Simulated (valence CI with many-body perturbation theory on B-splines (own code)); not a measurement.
Md94+: E2, M1 decay

Method: valence CI with perturbative core correlation (CI+MBPT): five valence electrons over a frozen Dirac-Fock core [He], a basis of 11 s, 11 p, 10 d, 8 f, 5 g, 2 h functions for each j, with the one-electron correlation potential Σ1 (screened to all orders), the two-electron term Σ2, the three-electron term Σ3, Breit, model QED; selected single and double excitations, second order for the rest, scaled by the run's own slope (own B-spline code, finite nucleus).

The last digits are not significant, and no measured levels were compared; by estimate large intervals hold to a few tenths of a per cent, small ones and those within an open d or f shell to about a per cent. Among the levels kept, up to 7700 cm⁻¹ of a level comes from second order outside the variational space, and about a tenth of that is noise between levels of different J, which matters for small intervals.

Lines 1 to 50 of 103 in falling wavelength, among levels below 29753 eV, chosen from the decays that carry over 1 % of a level's rate. Wavelengths and rates use the calculated energies. Electric multipoles are in the length gauge, E1 and E2 with the static RPA response of the core. S is in atomic units (e²a₀⁴ for E2 and M2, e²a₀⁶ for E3), for M1 in squared Bohr magnetons. Weak lines are less certain than strong ones. Lines between different terms over intervals too small for the method are left out, as are lines whose strength nearly cancels.

Levels are named by their leading jj configuration (3d3/2^4 stands for four electrons in 3d with j = 3/2), which in mixed levels can hold well under half, so a name can repeat and another be missing. Letters in brackets count levels of one name in rising energy.

| λ vac (nm) | Upper | Lower | Type | A (s⁻¹) | S (a.u.) |
| --- | --- | --- | --- | --- | --- |
| 0.2875 | (2s^2 2p1/2^2 6h11/2) J=11/2 | (2s^2 2p1/2^2 4f7/2) J=7/2 | E2 | 2.18e+12 | 4.58e-03 |
| 0.2827 | (2s^2 2p1/2^2 6h9/2) J=9/2 | (2s^2 2p1/2^2 4f5/2) J=5/2 | E2 | 2.10e+12 | 3.38e-03 |
| 0.1956 | (2s^2 2p1/2 2p3/2^2) J=3/2 | (2s^2 2p1/2^2 2p3/2) J=3/2 | M1 | 2.10e+12 | 2.33e+00 |
| 0.1950 | (2s^2 2p1/2 2p3/2^2) J=5/2 | (2s^2 2p1/2^2 2p3/2) J=3/2 | M1 | 3.47e+11 | 5.73e-01 |
| 0.1950 | (2s^2 2p1/2 2p3/2^2) J=5/2 | (2s^2 2p1/2^2 2p3/2) J=3/2 | E2 | 5.33e+10 | 8.06e-06 |
| 0.1948 | (2s^2 2p1/2 2p3/2 3p3/2) J=5/2 [a] | (2s^2 2p1/2^2 3p3/2) J=3/2 | M1 | 1.33e+12 | 2.18e+00 |
| 0.1947 | (2s^2 2p1/2 2p3/2 3p3/2) J=1/2 [a] | (2s^2 2p1/2^2 3p3/2) J=3/2 | M1 | 1.00e+12 | 5.49e-01 |
| 0.1946 | (2s^2 2p3/2^3) J=3/2 | (2s^2 2p1/2 2p3/2^2) J=1/2 | M1 | 5.29e+11 | 5.78e-01 |
| 0.1945 | (2s^2 2p1/2 2p3/2 3p1/2) J=1/2 | (2s^2 2p1/2^2 3p1/2) J=1/2 | M1 | 1.42e+12 | 7.76e-01 |
| 0.1944 | (2s^2 2p1/2 2p3/2 3p1/2) J=3/2 [a] | (2s^2 2p1/2^2 3p1/2) J=1/2 | M1 | 9.91e+11 | 1.08e+00 |
| 0.1943 | (2s^2 2p1/2 2p3/2 3d5/2) J=9/2 | (2s^2 2p1/2^2 3d5/2) J=5/2 | E2 | 2.92e+10 | 7.22e-06 |
| 0.1935 | (2s^2 2p3/2^2 3p1/2) J=3/2 | (2s^2 2p1/2 2p3/2 3p1/2) J=3/2 [b] | M1 | 1.12e+12 | 1.21e+00 |
| 0.1932 | (2s^2 2p1/2 2p3/2 3p3/2) J=3/2 [b] | (2s^2 2p1/2^2 3p3/2) J=3/2 | M1 | 8.48e+11 | 9.07e-01 |
| 0.1922 | (2s^2 2p1/2 2p3/2^2) J=1/2 | (2s^2 2p1/2^2 2p3/2) J=3/2 | M1 | 1.09e+12 | 5.72e-01 |
| 0.1922 | (2s^2 2p1/2 2p3/2^2) J=1/2 | (2s^2 2p1/2^2 2p3/2) J=3/2 | E2 | 4.10e+10 | 1.92e-06 |
| 0.1918 | (2s^2 2p3/2^3) J=3/2 | (2s^2 2p1/2 2p3/2^2) J=5/2 | M1 | 5.52e+11 | 5.77e-01 |
| 0.1918 | (2s^2 2p3/2^3) J=3/2 | (2s^2 2p1/2 2p3/2^2) J=5/2 | E2 | 8.71e+10 | 8.06e-06 |
| 0.1915 | (2s^2 2p1/2 2p3/2 3p1/2) J=3/2 [b] | (2s^2 2p1/2^2 3p1/2) J=1/2 | M1 | 4.39e+11 | 4.57e-01 |
| 0.1912 | (2s^2 2p3/2^3) J=3/2 | (2s^2 2p1/2 2p3/2^2) J=3/2 | M1 | 2.19e+12 | 2.27e+00 |
| 0.1909 | (2s^2 2p3/2^2 3p1/2) J=5/2 | (2s^2 2p1/2 2p3/2 3p1/2) J=5/2 | M1 | 1.03e+12 | 1.59e+00 |
| 0.1907 | (2s^2 2p3/2^2 3p1/2) J=5/2 | (2s^2 2p1/2 2p3/2 3p1/2) J=3/2 [a] | M1 | 1.04e+12 | 1.61e+00 |
| 0.1905 | (2s^2 2p3/2^2 3p1/2) J=3/2 | (2s^2 2p1/2 2p3/2 3p1/2) J=1/2 | M1 | 9.08e+11 | 9.32e-01 |
| 0.1905 | (2s^2 2p3/2^2 3p1/2) J=1/2 | (2s^2 2p1/2 2p3/2 3p1/2) J=3/2 [b] | M1 | 4.53e+11 | 2.32e-01 |
| 0.1877 | (2s^2 2p3/2^2 3p1/2) J=1/2 | (2s^2 2p1/2 2p3/2 3p1/2) J=3/2 [a] | M1 | 1.05e+12 | 5.17e-01 |
| 0.1876 | (2s^2 2p3/2^2 3p1/2) J=1/2 | (2s^2 2p1/2 2p3/2 3p1/2) J=1/2 | M1 | 7.56e+11 | 3.70e-01 |
| 0.1386 | (2s^2 2p1/2^2 5g9/2) J=9/2 | (2s^2 2p1/2^2 3d5/2) J=5/2 | E2 | 8.13e+12 | 3.71e-04 |
| 0.1326 | (2s^2 2p1/2^2 5g7/2) J=7/2 | (2s^2 2p1/2^2 3d3/2) J=3/2 | E2 | 7.63e+12 | 2.24e-04 |
| 0.1186 | (2s^2 2p1/2^2 6g9/2) J=9/2 | (2s^2 2p1/2^2 3d5/2) J=5/2 | E2 | 5.97e+12 | 1.25e-04 |
| 0.1142 | (2s^2 2p1/2^2 6g7/2) J=7/2 | (2s^2 2p1/2^2 3d3/2) J=3/2 | E2 | 5.67e+12 | 7.85e-05 |
| 0.07700 | (2s^2 2p1/2 2p3/2 3p1/2) J=1/2 | (2s^2 2p1/2 2p3/2^2) J=1/2 | M1 | 5.40e+11 | 1.83e-02 |
| 0.07698 | (2s^2 2p1/2 2p3/2 3p1/2) J=3/2 [a] | (2s^2 2p1/2 2p3/2^2) J=1/2 | E2 | 1.48e+12 | 1.43e-06 |
| 0.07698 | (2s^2 2p1/2 2p3/2 3p1/2) J=3/2 [a] | (2s^2 2p1/2 2p3/2^2) J=1/2 | M1 | 2.99e+11 | 2.02e-02 |
| 0.07694 | (2s^2 2p1/2 2p3/2 3p1/2) J=5/2 | (2s^2 2p1/2 2p3/2^2) J=1/2 | E2 | 3.30e+12 | 4.77e-06 |
| 0.07663 | (2s^2 2p1/2^2 3p1/2) J=1/2 | (2s^2 2p1/2^2 2p3/2) J=3/2 | E2 | 1.69e+13 | 7.98e-06 |
| 0.07663 | (2s^2 2p1/2^2 3p1/2) J=1/2 | (2s^2 2p1/2^2 2p3/2) J=3/2 | M1 | 1.63e+12 | 5.43e-02 |
| 0.07655 | (2s^2 2p1/2 2p3/2 3p1/2) J=1/2 | (2s^2 2p1/2 2p3/2^2) J=5/2 | E2 | 3.43e+12 | 1.61e-06 |
| 0.07653 | (2s^2 2p1/2 2p3/2 3p1/2) J=3/2 [a] | (2s^2 2p1/2 2p3/2^2) J=5/2 | M1 | 1.04e+12 | 6.91e-02 |
| 0.07653 | (2s^2 2p1/2 2p3/2 3p1/2) J=3/2 [a] | (2s^2 2p1/2 2p3/2^2) J=5/2 | E2 | 3.04e+11 | 2.85e-07 |
| 0.07652 | (2s^2 2p1/2 2p3/2 3p1/2) J=3/2 [b] | (2s^2 2p1/2 2p3/2^2) J=1/2 | E2 | 1.82e+12 | 1.71e-06 |
| 0.07649 | (2s^2 2p1/2 2p3/2 3p1/2) J=5/2 | (2s^2 2p1/2 2p3/2^2) J=5/2 | E2 | 9.54e+12 | 1.34e-05 |
| 0.07649 | (2s^2 2p1/2 2p3/2 3p1/2) J=5/2 | (2s^2 2p1/2 2p3/2^2) J=5/2 | M1 | 7.73e+11 | 7.70e-02 |
| 0.07647 | (2s^2 2p1/2 2p3/2 3p1/2) J=1/2 | (2s^2 2p1/2 2p3/2^2) J=3/2 | E2 | 5.16e+12 | 2.41e-06 |
| 0.07647 | (2s^2 2p1/2 2p3/2 3p1/2) J=1/2 | (2s^2 2p1/2 2p3/2^2) J=3/2 | M1 | 1.38e+12 | 4.58e-02 |
| 0.07645 | (2s^2 2p1/2 2p3/2 3p1/2) J=3/2 [a] | (2s^2 2p1/2 2p3/2^2) J=3/2 | E2 | 9.79e+12 | 9.13e-06 |
| 0.07641 | (2s^2 2p1/2 2p3/2 3p1/2) J=5/2 | (2s^2 2p1/2 2p3/2^2) J=3/2 | E2 | 2.39e+12 | 3.33e-06 |
| 0.07636 | (2s^2 2p3/2^2 3p1/2) J=5/2 | (2s^2 2p3/2^3) J=3/2 | E2 | 1.18e+13 | 1.64e-05 |
| 0.07635 | (2s^2 2p3/2^2 3p1/2) J=3/2 | (2s^2 2p3/2^3) J=3/2 | E2 | 3.40e+12 | 3.15e-06 |
| 0.07635 | (2s^2 2p3/2^2 3p1/2) J=3/2 | (2s^2 2p3/2^3) J=3/2 | M1 | 1.63e+12 | 1.08e-01 |
| 0.07608 | (2s^2 2p1/2 2p3/2 3p1/2) J=3/2 [b] | (2s^2 2p1/2 2p3/2^2) J=5/2 | E2 | 9.28e+12 | 8.45e-06 |
| 0.07608 | (2s^2 2p1/2 2p3/2 3p1/2) J=3/2 [b] | (2s^2 2p1/2 2p3/2^2) J=5/2 | M1 | 2.76e+11 | 1.80e-02 |

A run of the calculation behind this needed 2 min of wall time on one thread of Arm Neoverse V1. The host was shared with other jobs, which can slow a run.
